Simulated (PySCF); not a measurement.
CH3BCl2. Atoms are numbered in the order given.

```xyz
7

B     -0.2185     0.1848    -0.1616
Cl     1.4994     0.2962    -0.5077
Cl    -0.7173    -0.8991     1.1268
C     -1.2679     0.9805    -1.0017
H     -2.1823     1.1987    -0.4312
H     -1.5616     0.3370    -1.8519
H     -0.8520     1.9063    -1.4248
```
Charge 0, spin multiplicity 1.

Geometry optimised at ωB97X-D3(BJ)/def2-SVP.

Level of theory: CAM-B3LYP/def2-TZVPD in PySCF.

ESP charges are fitted to the potential on shells at 1.4 to 2.0 van der Waals radii. Atomic charges (e):

```
atom    IAO  meta-Löwdin  ESP fit
----  -----  -----------  -------
B1     0.22         0.19     0.35
Cl2   -0.07        -0.07    -0.14
Cl3   -0.07        -0.07    -0.14
C4    -0.58        -0.46    -0.54
H5     0.16         0.13     0.15
H6     0.18         0.15     0.16
H7     0.16         0.13     0.15
```
